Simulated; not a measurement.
All-electron atom: Bk3+ in [Rn] 5f8.

All-electron calculation, Dirac Kohn-Sham, PBEsol, spin-unpolarised, spherical densities, finite nucleus; open shells are shared between the two j in proportion to 2j + 1; Fermi nuclear charge, rms radius 5.82 fm (estimated from 0.836 A^(1/3) + 0.57 fm). Program: a radial shooting solver on a logarithmic mesh with Libxc functionals.

Energy parts (hartree):
total: -32189.8659
kinetic: 40582.4308
electron-nucleus: -84073.1952
Hartree: 11821.0202
exchange-correlation: -520.1217

Orbitals (lengths in bohr, moments of r in powers of bohr; r(90%) holds 90 % of the orbital's charge):
orbital     occ.  eigenvalue (hartree)      <r>  r(90%)   <1/r>  small-component weight
1s1/2          2             -4839.406  0.01261  0.0235   135.0                1.44e-01
2s1/2          2             -923.3674  0.05204  0.0827   34.57                3.43e-02
2p1/2          2             -893.3344  0.04177  0.0712   34.60                3.46e-02
2p3/2          4             -709.8274  0.05271  0.0857   24.23                2.86e-02
3s1/2          2             -237.7778   0.1358   0.201   12.50                1.19e-02
3p1/2          2             -223.7880   0.1271   0.193   12.42                1.19e-02
3p3/2          4             -180.9235   0.1467   0.220   9.675                1.01e-02
3d3/2          4             -158.6958   0.1261   0.196   9.581                9.99e-03
3d5/2          6             -150.2694   0.1317   0.203   9.058                9.56e-03
4s1/2          2             -63.17102   0.2937   0.421   5.366                4.40e-03
4p1/2          2             -56.70745   0.2910   0.422   5.262                4.31e-03
4p3/2          4             -45.23168   0.3289   0.475   4.317                3.62e-03
4d3/2          4             -34.94334   0.3234   0.479   4.144                3.41e-03
4d5/2          6             -32.87293   0.3345   0.494   3.959                3.25e-03
4f5/2          6             -19.31747   0.3190   0.491   3.713                2.91e-03
4f7/2          8             -18.75406   0.3243   0.499   3.644                2.84e-03
5s1/2          2             -15.14532   0.6018   0.849   2.422                1.49e-03
5p1/2          2             -12.52217   0.6215   0.884   2.312                1.40e-03
5p3/2          4              -9.62622   0.7017   0.997   1.954                1.14e-03
5d3/2          4              -5.76820   0.7727    1.12   1.735                9.36e-04
5d5/2          6              -5.33599   0.8004    1.16   1.663                8.80e-04
6s1/2          2              -3.00957    1.317    1.87   1.020                3.68e-04
6p1/2          2              -2.22368    1.457    2.09  0.9108                2.99e-04
6p3/2          4              -1.74432    1.689    2.43  0.7631                2.21e-04
5f5/2    3.42857              -1.19296    1.147    1.82   1.157                4.58e-04
5f7/2    4.57143              -1.13490    1.179    1.88   1.125                4.37e-04

The highest occupied level is 5f7/2 at -30.882 eV. The density falls to 0.001 e/bohr^3 at r = 3.42 bohr.

Time and hardware: the calculation behind this took 0.27 s of wall time on one thread (processor not recorded).
